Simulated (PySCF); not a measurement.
# Radial density of Sg⁸⁰⁺ (seaborgium, charge +80)

UHF, [Ar] 3d8, high-spin 3F determinant. Computed with PySCF 2.14 in an uncontracted even-tempered set (16 s from 30 bohr⁻², ratio 2.5; 10 p from 38 bohr⁻², ratio 2.5; 7 d from 38 bohr⁻², ratio 2.5; 4 f from 150 bohr⁻², ratio 2.7; 3 g from 220 bohr⁻², ratio 2.7), with the non-relativistic Hamiltonian (point nucleus).

```json
{"r (bohr)": "0.000242", "4πr²ρ (e/bohr)": "0.6023", "4πr²(ρα − ρβ)": "0.0000"}
{"r (bohr)": "0.000408", "4πr²ρ (e/bohr)": "1.645", "4πr²(ρα − ρβ)": "0.0000"}
{"r (bohr)": "0.000686", "4πr²ρ (e/bohr)": "4.389", "4πr²(ρα − ρβ)": "0.0000"}
{"r (bohr)": "0.00115", "4πr²ρ (e/bohr)": "11.25", "4πr²(ρα − ρβ)": "-0.0001"}
{"r (bohr)": "0.00194", "4πr²ρ (e/bohr)": "26.93", "4πr²(ρα − ρβ)": "-0.0002"}
{"r (bohr)": "0.00326", "4πr²ρ (e/bohr)": "57.62", "4πr²(ρα − ρβ)": "-0.0005"}
{"r (bohr)": "0.00549", "4πr²ρ (e/bohr)": "102.3", "4πr²(ρα − ρβ)": "-0.0006"}
{"r (bohr)": "0.00923", "4πr²ρ (e/bohr)": "135.5", "4πr²(ρα − ρβ)": "0.0029"}
{"r (bohr)": "0.0155", "4πr²ρ (e/bohr)": "129.3", "4πr²(ρα − ρβ)": "0.0610"}
{"r (bohr)": "0.0261", "4πr²ρ (e/bohr)": "145.0", "4πr²(ρα − ρβ)": "0.6977"}
{"r (bohr)": "0.0439", "4πr²ρ (e/bohr)": "188.8", "4πr²(ρα − ρβ)": "4.8912"}
{"r (bohr)": "0.0739", "4πr²ρ (e/bohr)": "140.5", "4πr²(ρα − ρβ)": "16.1599"}
{"r (bohr)": "0.124", "4πr²ρ (e/bohr)": "142.9", "4πr²(ρα − ρβ)": "15.7960"}
{"r (bohr)": "0.209", "4πr²ρ (e/bohr)": "26.27", "4πr²(ρα − ρβ)": "2.0630"}
{"r (bohr)": "0.352", "4πr²ρ (e/bohr)": "0.2446", "4πr²(ρα − ρβ)": "0.0167"}
```

A non-relativistic calculation at this Z misses sizeable relativistic shifts. Spin-orbit coupling is strong in this species (close to jj coupling), so the high-spin LS determinant is a model state, not a physical level.
